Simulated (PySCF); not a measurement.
# AcSF at several levels of theory

Computed with PySCF 2.14.0 (density fitting, no spin-orbit coupling) at the geometry relaxed with PBE0:

```xyz
3
AcSF (singlet)
Ac   -0.1563    0.0000   -0.4149
S     1.9446    0.0000    0.9518
F    -1.9110    0.0000    0.8549
```

```tsv
level	basis	state	HOMO (eV)	gap (eV)	charge on Ac1 (e)	population of f-type functions on Ac1 (core shells left out)	dipole about the centre of mass (D)	largest force component (eV/Å)
PBE0	Ac Stuttgart RSC 1997 with ECP60, S def2-SVP, F def2-SVP	singlet	-5.65	3.18	0.73	0.39	9.10	0.02
PBE	the same	singlet	-4.68	1.62	0.57	0.42	8.19	0.31
PBE0	Ac Stuttgart RSC 1997 with ECP60, S def2-TZVP, F def2-TZVP	singlet	-5.65	3.17	1.03	0.34	9.11	0.15
```

Charges are Mulliken's, which hang on the basis. The relaxation used the grid (50, 194), these runs (75, 302) or, all-electron (x2c bases, spin-free X2C Hamiltonian), (99, 590).

What does wB97X with Ac Stuttgart RSC 1997 with ECP60, S def2-SVP, F def2-SVP give here?

state singlet, HOMO (eV) -7.67, gap (eV) 6.84, charge on Ac1 (e) 0.75, population of f-type functions on Ac1 (core shells left out) 0.41, dipole about the centre of mass (D) 9.99, largest force component (eV/Å) 0.24. Time: 9.1 s on 2 threads of Intel(R) Xeon(R) Platinum 8488C (Sapphire Rapids), on a shared host, from an already converged density.

In the first row's basis the gap widens with exact exchange: 1.6 eV for PBE (none); 3.2 eV for PBE0 (a fixed share); 6.8 eV for wB97X (rising or full at long range).
